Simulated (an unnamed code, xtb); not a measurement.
Molecule: CSi₂, net charge 1, doublet state. 
Structure (B3LYP-D3(BJ)/def2-TZVP (unnamed code) minimum search):
```xyz
3

Si     0.0000     0.0000    -1.7618
C      0.0000     0.0000     0.0000
Si     0.0000     0.0000     1.7618
```
Charge +1, spin multiplicity 2.

Harmonic wavenumbers from GFN2-xTB (xtb, at its own minimum), cm⁻¹: 154, 154, 615, 1380.

Task: Give the harmonic wavenumbers at B3LYP-D3(BJ)/def2-TZVP (unnamed code, finite differences of forces, unscaled).

Result: 119, 119, 516, 1192 cm⁻¹. Zero-point energy 2.8 kcal/mol.

Task: From these and the geometry, give the ideal-gas thermochemistry at 298.15 K and 1 atm (rigid rotor, harmonic oscillator).

Result: Point group D∞h, rotational symmetry number 2. Rotational constants 2.899, 2.899 GHz. S(trans) 38.58, S(rot) 15.85, S(vib) 6.89, S(elec, spin only) 1.38, S 62.7 cal/(mol K). H(298) - H(0) 3.09 kcal/mol; G - E(el) -12.8 kcal/mol.
